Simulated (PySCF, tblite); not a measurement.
## Complex of GeH3F and acetylene

A gas-phase complex of GeH3F and acetylene; neutral, singlet. The structure comes from a short search (6 tight-binding starts) and was relaxed by PBE0-D3(BJ)/def2-SVPD; another way of binding may lie lower. Frequencies by PBE0-D3(BJ)/def2-SVPD show no clear imaginary mode.

Parts: 1 = GeH3F ([F][GeH3]), atoms 1–5; 2 = acetylene (C#C), atoms 6–9.

```xyz
9

Ge   -0.284    0.271   -0.239
F     1.149    0.111    0.789
H     0.007   -0.576   -1.481
H    -0.392    1.770   -0.542
H    -1.451   -0.260    0.599
C     0.429   -4.082    0.924
C     0.904   -2.983    1.098
H     0.012   -5.059    0.773
H     1.314   -1.998    1.241
```
Atoms count from 1 in this order.

| contact | kind (by geometry) | distance (Å) | angle (°) |
| --- | --- | --- | --- |
| H9···F2 | C–H hydrogen bond | 2.163 | 147 |

Interaction energies are complex less parts, with the parts frozen as they stand in it; counterpoise-corrected, in kcal/mol (PySCF).

(1) How strongly do the parts interact, level by level?

(2) What holds them together? Decompose the wB97M-D3(BJ)/def2-TZVPD energy: frozen parts, their antisymmetrised product, then relaxation.

The parts were also relaxed and run alone, at the levels used for the complex: shieldings by PBE0/pcSseg-2; core levels by delta-SCF with SCAN, pcX-2 on the ionised atom and pcseg-1 elsewhere, spin-free X2C.

(3) What does binding change?

(4) What are the binding energy from relaxed parts (wB97M-D3(BJ)/def2-TZVPD), and ΔH and ΔG of association at 298.15 K and 1 atm?

Answers

(1) 
| level | interaction | superposition error removed |
| --- | --- | --- |
| wB97M-D3(BJ)/def2-TZVPD | -2.75 | -0.12 |
| PBE0-D3(BJ)/def2-TZVPD | -2.97 | -0.12 |

(2) electrostatic -4.1, Pauli repulsion +3.5, orbital relaxation -1.3, dispersion correction -1.1 kcal/mol, which sum to the value before the counterpoise correction; the Pauli term holds the exchange-correlation of the frozen density too. Of the attraction, 64 % is electrostatic, 20 % is orbital relaxation, 16 % is dispersion correction.

(3) 
```json
{"property": "C7–H9 bond (Å)", "alone": "1.074", "in the complex": "1.077", "change": "+0.004"}
{"property": "shielding of H9 (ppm)", "alone": "29.92", "in the complex": "28.78", "change": "-1.14"}
{"property": "shielding of F2 (ppm)", "alone": "447.1", "in the complex": "439.0", "change": "-8.1"}
{"property": "shielding of C7 (ppm)", "alone": "107.6", "in the complex": "104.1", "change": "-3.5"}
{"property": "F2 1s core level (eV)", "alone": "691.34", "in the complex": "691.44", "change": "+0.10"}
```

(4) -2.58 kcal/mol, -1.83 with zero-point energy; ΔH -1.5 and ΔG +4.8 kcal/mol, from harmonic vibrations by PBE0-D3(BJ)/def2-SVPD with low modes damped.

Shieldings and excitations lack spin-orbit coupling, which matters at and next to atoms heavier than Zn.

Cost: 6 timed runs behind this (inputs of 9 atoms) took 9.3 s to 8.7 min of wall time each (median 29 s), on one thread of Arm Neoverse V1. Among them: PBE0/pcSseg-2 NMR shielding in PySCF, 46 s. The hosts were shared with other jobs.
